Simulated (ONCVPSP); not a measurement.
Ra (Z = 88), ONCV: configuration errors across variants

ONCVPSP 4.0.1 input, shortened (lines: element, Z, core and valence counts, functional; n l f; lmax; l rc ep ncon nbas qcut; lloc lpopt rc5 dvloc0; l nproj debl; icmod fcfact rcfact), LDA (Perdew-Zunger), scalar-relativistic:

```
  Ra 88.00   13    3        3      upf
    1    0    2.00
    2    0    2.00
    2    1    6.00
    3    0    2.00
    3    1    6.00
    3    2   10.00
    4    0    2.00
    4    1    6.00
    4    2   10.00
    4    3   14.00
    5    0    2.00
    5    1    6.00
    5    2   10.00
    6    0    2.00
    6    1    6.00
    7    0    1.50
    2
    0    2.85    0.00    5   10    3.60
    1    2.85    0.00    3    6    3.70
    2    2.30    0.26    3    6    4.30
    4    5    1.90    0.00
    0    2    3.30
    1    2    2.30
    2    2    0.80
    0    0.00    0.00
```

In the d channel the program set the typed energies aside and used 0.050, 0.850 Ha.

All-electron excitation energies from the reference (eV): (1) 6s2 6p6 7s2 -2.255; (2) 6s2 6p6 7s1 3.391; (3) 6s2 6p6 7s0 13.747; (4) 6s2 6p6 7s0 7p1 6.576.

2 further variants failed, have other tests or another functional or relativity, and are left out.

Errors AE − PS in meV (a dash: test not solved or not reliable):

```tsv
change	(1)	(2)	(3)	(4)	bound ghosts	GHOST(+) flags above zero
base	+0.3	-0.6	-3.3	+6.7	none	s, p
d: rc 2.02	+0.3	-0.6	-3.3	+6.7	none	s, p, d
local potential polynomial inside 1.90 bohr (lpopt 5, dvloc0 6 Ha)	+0.3	-0.6	-3.2	+14	none	none
s: qcut 4.9	+0.4	-0.5	-2.0	+7.5	none	s, p
```

(1) Give the same row for: d: nproj 0; local potential the d channel.

Answers

(1) +0.3, -0.6, -3.3, +8.0; bound ghosts: none; GHOST(+) flags above zero: none.

Cost: 5 timed runs behind this took 3.2 to 3.7 s of wall time each (median 3.5 s), on one thread (processor not recorded).
